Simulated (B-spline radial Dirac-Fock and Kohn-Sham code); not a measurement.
In the model described below, an L1 (2s) vacancy in No⁵⁺ in the configuration [Rn] 5f11, lives for 0.037 fs, which corresponds to a natural width of 17.9 eV. Out of 1000 such holes, about 237 decay by emitting a photon, 629 by a Coster-Kronig transition that moves the hole within the L shell, and the rest by ordinary Auger emission. The strongest X-ray line is Lβ4 (L1-M2) at 21991.2 eV, with 37 % of the radiative rate. The strongest electron group is L1-L3M5 near 2406 eV, with 28 % of the non-radiative rate. The Coster-Kronig yields by final subshell (the deeper hole where both stay in the shell) are L2 0.044, L3 0.585. Independent-particle models tend to overestimate Coster-Kronig rates.

Level of theory: a relativistic independent-particle model: LDA orbitals of the hole state, radiative multipoles to third order, Auger rates from the Coulomb interaction with a continuum orbital, Dirac-Fock energies; a radial finite-basis atomic code.

Values without a named source are computed, but for edge energies of neutral atoms, which are taken from tables.
